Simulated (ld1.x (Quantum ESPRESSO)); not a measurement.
How hard is this calcium TM potential?

ld1.x (Quantum ESPRESSO) 7.5 input, shortened:

```
&input
   title='Ca', zed=20., rel=1, dft='PZ', iswitch=3,
   config='[Ar] 3d0 4s2 4p0'
 /
 &inputp
   pseudotype=2, tm=.true., lloc=0,
   nlcc=.true.
 /
3
3P  2  1   6.00   0.00  1.90  1.90  0.0
3D  3  2   0.00   0.00  2.15  2.15  0.0
3S  1  0   2.00   0.00  1.20  1.20  0.0
 &test
   configts(1)='3s2 3p6 3d0 4s2 4p0'
 /
```

Occupied shells without a wave of their own: 4s. They enter only through the test configuration that unscreens the potential, and ld1.x also counts them in the model core charge.

The pseudo-atom Hamiltonian at the reference potential is diagonalised in spherical Bessel functions j_l(qr) that vanish at 20 bohr, with q² up to the cutoff. All-electron valence levels (Ry): 3p -2.0563, 4p -0.1059, 3d -0.1567, 3s -3.4414, 4s -0.2843.

How do the lowest levels (Ry) of each channel move with the cutoff, and are there ghosts?

```json
{"cutoff (Ry)": "8", "p #1": "-1.5080", "p #2": "-0.0727", "d #1": "0.0089", "s #1": "-3.0596", "s #2": "-0.2557", "s #3": "0.0073", "f #1": "0.0983", "Σ f·Δε (mRy)": "4115.7"}
{"cutoff (Ry)": "18", "p #1": "-2.0086", "p #2": "-0.1025", "d #1": "-0.0374", "s #1": "-3.2249", "s #2": "-0.2663", "s #3": "0.0055", "f #1": "0.0983", "Σ f·Δε (mRy)": "760.5"}
{"cutoff (Ry)": "40", "p #1": "-2.0560", "p #2": "-0.1064", "d #1": "-0.1543", "s #1": "-3.4261", "s #2": "-0.2855", "s #3": "0.0022", "f #1": "0.0983", "Σ f·Δε (mRy)": "35.0"}
{"cutoff (Ry)": "60", "p #1": "-2.0562", "p #2": "-0.1064", "d #1": "-0.1566", "s #1": "-3.4295", "s #2": "-0.2860", "s #3": "0.0021", "f #1": "0.0983", "Σ f·Δε (mRy)": "26.0"}
{"cutoff (Ry)": "110", "p #1": "-2.0563", "p #2": "-0.1064", "d #1": "-0.1567", "s #1": "-3.4409", "s #2": "-0.2868", "s #3": "0.0019", "f #1": "0.0983", "Σ f·Δε (mRy)": "1.2"}
{"cutoff (Ry)": "180", "p #1": "-2.0563", "p #2": "-0.1064", "d #1": "-0.1567", "s #1": "-3.4414", "s #2": "-0.2869", "s #3": "0.0019", "f #1": "0.0983", "Σ f·Δε (mRy)": "0.1"}
{"cutoff (Ry)": "400", "p #1": "-2.0563", "p #2": "-0.1064", "d #1": "-0.1567", "s #1": "-3.4414", "s #2": "-0.2869", "s #3": "0.0019", "f #1": "0.0983", "Σ f·Δε (mRy)": "0.0"}
```

Result: no extra level below or beside the all-electron valence levels (p, d, s, f tested); 10 mRy is reached at 90 Ry and 1 mRy at 140 Ry.

ld1.x takes every shell without a wave as core, so the model core holds the 4s electrons as well and exchange and correlation see them twice. This cancels in the reference configuration, but the file is broken for other ones, and its errors say nothing about a proper core correction. Its largest configuration-test error is -935 meV.

The run behind this needed 1.6 s (wall time) on one thread (processor not recorded).
